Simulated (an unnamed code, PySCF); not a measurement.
# Dy(NC)3 in two programs

Dy(NC)3 (singlet in the valence; each metal's 4f electrons, 9 of them, lie in its core potential, out of spins and levels), relaxed with PySCF 2.14.0, RKS r2SCAN, Dy lcecp-1-SVP with ECP55, N def2-SVP, C def2-SVP; non-relativistic Hamiltonian with scalar-relativistic core potentials where named; density fitting; no spin-orbit coupling:

```xyz
7

Dy    0.0000    0.0000    0.0000
N     2.2044    0.0000    0.0000
C     3.3956    0.0001    0.0000
N    -1.1022    1.9091    0.0000
C    -1.6978    2.9406    0.0000
N    -1.1022   -1.9091    0.0000
C    -1.6977   -2.9407    0.0000
```

There the HOMO–LUMO gap is 3.73 eV. The 4f levels lie in the core potential and are missing.

The same geometry by the unnamed code (PBE, PAW with the 4f shell of lanthanides and the 5f shell of actinides in the valence, a periodic box with 9 Å of vacuum; gaps over both spins; site moments in spheres, but by Gaussian weights under spin-orbit coupling, so that the two can't be compared; unpaired electrons at the start: 5, along z under spin-orbit coupling; the open shells may stand above their lowest state):

| spin-orbit coupling | U on f (eV) | gap (eV) | spin moment on Dy1 (μB) | orbital moment of its f shell (μB) | largest force component (eV/Å) |
| --- | --- | --- | --- | --- | --- |
| without | 0 | 0.32 | 4.73 | – | 0.19 |
| without | 5 | 1.30 | 4.89 | – | 0.20 |

**Question.** What does the run with spin-orbit coupling and with U = 0 eV give?

**Answer.** gap (eV): 0.01, spin moment on Dy1 (μB): 4.52, orbital moment of its f shell (μB): 1.93, largest force component (eV/Å): 0.28. It took 2.3 min on 2 threads of Arm Neoverse V2, with other jobs on the host, peak memory 3.1 GiB.

Some levels of the plane-wave runs are partly filled under the smearing, so their gaps are between more and less than half filled ones.

Semilocal functionals tend to give orbital moments well under those of Hund's rules.

Without U the plane-wave gap ends on 4f levels, which the Gaussian run lacks; U moves filled and empty 4f levels apart, though the lowest empty ones can remain 4f.

The spin-orbit runs use fully relativistic datasets of their own, so changes of a few hundredths of an eV needn't come from the coupling.

No frequency check is given that shows the relaxed geometry to be a minimum. An lcecp potential fixes the number of 4f electrons, so in runs with it no electron can move into or out of that shell.
